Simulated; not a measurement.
Reactions of CH7NOSSi, SMILES `C[Si](N)(O)S`.

Program: an electronic-structure code. Geometries: PBE0-D4/def2-TZVP. ΔE: electronic, gas phase. CCSD(T)/CBS adds triple-zeta CCSD(T) − MP2 to the extrapolated MP2 energy (def2 sets, frozen cores). This one scheme is used for every species, atoms too. For atomizations the MP2-based limit and the directly extrapolated one differ by several kJ/mol either way, and by 10 to 25 for some Ge, Se and Sn compounds, so smaller differences from it don't rank the levels. DFT in def2-TZVPP. No spin–orbit coupling; open shells (•) take unrestricted orbitals. Spin–orbit coupling would lower the free atoms: a little for C, O, S, Si. Bonds to Ge are less sure, by a few kJ/mol each and by 10 to 20 or more in all where they break to atoms, as the def2 sets lack core-valence functions. Scalar relativity is left out up to krypton. One conformer a species, not always the lowest.

```
                                                                                  reaction  B2PLYP (kcal/mol)  PBE0-D4 (kcal/mol)  ωB97M-V (kcal/mol)  CCSD(T)/CBS(def2) (kcal/mol)
                                               `C[Si](N)(O)S` + H₂O → `N[Si](O)(O)S` + CH₄              -30.0               -27.3               -28.7                         -27.8
                                                         `C[Si](N)(O)S` → `N[Si]O` + CH₃SH               59.2                64.5                61.1                          63.0
                                              `C[Si](N)(O)S` + HCl → `C[Si](O)(S)Cl` + NH₃              -12.0               -12.8               -12.2                         -11.9
`C[Si](N)(O)S` + `[OH][Ge]([OH])([SH])[Cl]` → `C[Si](N)(O)Cl` + `[OH][Ge]([OH])([SH])[SH]`               -7.8                -7.4                -7.7                          -7.7
                                                  `C[Si](N)(O)S` + H₂ → `C[SiH](N)S` + H₂O               21.6                20.6                22.4                          21.5
                                                         `C[Si](N)(O)S` → CH₃OH + `N[Si]S`               75.9                78.6                77.8                          79.5
                                           `C[Si](N)(O)S` → C• + 7 H• + N• + O• + S• + Si•             1039.8              1049.3              1059.6                        1056.4
                                               `C[Si](N)(O)S` + H₂S → `N[Si](O)(S)S` + CH₄              -16.1               -16.8               -15.7                         -15.9
                                               `C[Si](N)(O)S` + CH₄ → `C[Si](C)(N)O` + H₂S               16.6                17.3                16.3                          16.6
                                               `C[Si](N)(O)S` + H₂O → `C[Si](O)(O)S` + NH₃              -12.9               -11.6               -12.2                         -11.5
```

Largest T1 diagnostic: 0.014, for `N[Si]S`.

Wall-clock times of runs on species here (2 to 14 atoms): PBE0-D4/def2-TZVPP single point (20 runs), 0.05 to 4.2 s each on 2 to 4 threads, plus one NVIDIA H100 GPU for one of the runs; B97M-V/def2-TZVPP single point (17 runs), 0.15 to 10 s each on 2 to 4 threads; wB97M-V/def2-TZVPP single point (20 runs), 0.15 to 14 s each on 2 to 4 threads, plus one NVIDIA H100 GPU for one of the runs; CCSD(T)/def2-TZVPP single point (20 runs), 0.1 s to 3.7 min each on 2 to 4 threads, plus one NVIDIA H100 GPU for one of the runs; PBE0-D4/def2-TZVP relaxation (20 runs), 0.15 to 56 s each on 2 to 4 threads, plus one NVIDIA H100 GPU for one of the runs; PBE0-D4/def2-TZVP vibrational analysis (17 runs), 0.15 s to 2.9 min each on 2 to 4 threads. They ran on various AMD EPYC, Arm Neoverse and Intel Xeon processors (where recorded). Some hosts and some GPUs were shared with other jobs. The program was a development build.
